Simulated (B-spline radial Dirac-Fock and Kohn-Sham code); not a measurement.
## Form factor and incoherent scattering function of Th⁴⁶⁺

System: the Th⁴⁶⁺ ion, configuration 1s2 2s2 2p6 3s2 3p6 3d10 4s2 4p6 4d8.

Calculated with a B-spline atomic structure program, using configuration-average Dirac-Fock orbitals. f₀ is the Fourier transform of the spherical electron density, S the Waller-Hartree incoherent function, and s = sin θ/λ.

```
s (Å⁻¹)      f₀       S
      0  44.000   0.000
   0.07  43.914   0.071
   0.08  43.888   0.093
    0.1  43.825   0.145
   0.13  43.705   0.245
   0.16  43.555   0.369
    0.2  43.308   0.573
   0.25  42.926   0.885
   0.31  42.367   1.338
   0.39  41.460   2.061
   0.49  40.099   3.120
   0.61  38.195   4.554
   0.76  35.528   6.481
   0.95  31.950   8.956
   1.19  27.563  11.932
   1.49  22.883  15.304
   1.86  18.707  18.966
   2.33  15.389  22.831
   2.91  12.649  26.414
   3.64   9.741  29.673
   4.55   7.004  32.698
   5.69   5.248  35.479
   7.12   4.273  37.907
```

f₀ starts at the number of electrons, 44, and has fallen to half at s ≈ 1.57 Å⁻¹. The sum of ⟨r²⟩ over the electrons is 2.378 bohr².
